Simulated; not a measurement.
Rn5+, configuration [Hg] 6p1.

Method: scalar-relativistic Kohn-Sham, BLYP, spin-polarised, spherical densities, finite nucleus; open shells are filled with parallel spins first (spin-orbit coupling, left out, can overturn this in heavy ions); Fermi nuclear charge, rms radius 5.6915 fm; computed with a radial shooting solver on a logarithmic mesh with Libxc functionals.

Energy parts (hartree):
| part | energy |
|---|---|
| total | -23542.9817 |
| kinetic | 26978.4145 |
| electron-nucleus | -58880.2931 |
| Hartree | 8777.6484 |
| exchange-correlation | -418.7516 |

Orbitals (lengths in bohr, moments of r in powers of bohr; r(90%) holds 90 % of the orbital's charge):
orbital,occ.,eigenvalue (hartree),r(90%),<r^2>,<1/r>,<r^4>
1s up,1,-3624.156,0.0277,0.0003153,109.2,2.784e-07
1s down,1,-3624.155,0.0277,0.0003153,109.2,2.784e-07
2s up,1,-661.7457,0.0985,0.004752,25.70,0.00003935
2s down,1,-661.7452,0.0985,0.004752,25.70,0.00003935
2p up,3,-561.7247,0.0947,0.004118,22.18,0.00003375
2p down,3,-561.7238,0.0947,0.004118,22.18,0.00003375
3s up,1,-163.8736,0.239,0.03048,9.515,0.001400
3s down,1,-163.8728,0.239,0.03048,9.515,0.001400
3p up,3,-135.5768,0.248,0.03196,8.506,0.001598
3p down,3,-135.5760,0.248,0.03196,8.506,0.001598
3d up,5,-108.3937,0.233,0.02651,7.950,0.001228
3d down,5,-108.3929,0.233,0.02651,7.950,0.001228
4s up,1,-40.64560,0.510,0.1435,4.123,0.02956
4s down,1,-40.64435,0.510,0.1435,4.123,0.02956
4p up,3,-31.37589,0.552,0.1654,3.680,0.04011
4p down,3,-31.37457,0.552,0.1654,3.680,0.04010
4d up,5,-21.17220,0.592,0.1832,3.318,0.05223
4d down,5,-21.17073,0.592,0.1831,3.318,0.05223
4f up,7,-10.05025,0.638,0.1961,2.952,0.07170
4f down,7,-10.04864,0.638,0.1960,2.952,0.07167
5s up,1,-9.47496,1.09,0.6596,1.794,0.6166
5s down,1,-9.47144,1.09,0.6595,1.794,0.6161
5p up,3,-6.76033,1.24,0.8476,1.547,1.042
5p down,3,-6.75658,1.24,0.8467,1.548,1.038
5d up,5,-3.74569,1.56,1.286,1.234,2.560
5d down,5,-3.73813,1.56,1.278,1.237,2.524
6s up,1,-2.70760,2.42,3.275,0.7567,15.02
6s down,1,-2.67653,2.42,3.262,0.7600,14.96
6p up,1,-2.05051,2.87,4.570,0.6320,29.34
6p down,0,-2.01605,2.88,4.598,0.6314,29.87

The highest occupied level is 6p up at -55.797 eV. The density falls to 0.001 e/bohr^3 at r = 3.31 bohr. The electron density at the nucleus is 4.096e+06 e/bohr^3 (large components only).

Run time: the calculation behind this took 0.29 s of wall time on one thread (processor not recorded).
